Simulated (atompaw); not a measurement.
lithium (Li): PAW (atompaw) pseudisation with PBE, scalar-relativistic reference atom.

Li (Z = 3), PAW, made with atompaw 4.2.0.5 (PBE, scalar-relativistic). Core [He], reference 2s1 2p0. Waves: 2s (bound): rc 2.30 bohr; 2s channel at 0.5 Ry: rc 3.00 bohr; 2p (bound, empty): rc 3.00 bohr; 2p channel at 0.25 Ry: rc 3.00 bohr; 3d channel at 0.45 Ry: rc 3.00 bohr; 3d channel at 3.2 Ry: rc 3.00 bohr. Local part: troulliermartins scheme with l = 3 at 0.5 Ry, radius 2.05 bohr. Core correction: smooth core density matched at 1.75 bohr. Augmentation charge: besselshape compensation charge, radius 2.70 bohr; PAW radius 3.00 bohr; waves and projectors: custom rrkj gramschmidtortho.

All-electron outer shells of the reference configuration (PBE, scalar-relativistic, ld1.x):

```tsv
shell	level (eV)	outermost node (bohr)	outermost maximum (bohr)
1s	-51.85	–	0.36
2s	-2.87	0.83	3.12
2p	-1.09	–	3.81
```

Question: Does the generator finish with these settings?

Answer: No. atompaw 4.2.0.5 stopped with "atompaw: The overlap operator has at least one negative eigenvalue!": the overlap operator built from these waves and projectors is not positive definite.

Timing: the atompaw run behind this lasted 0.43 s of wall time on one thread (processor not recorded).
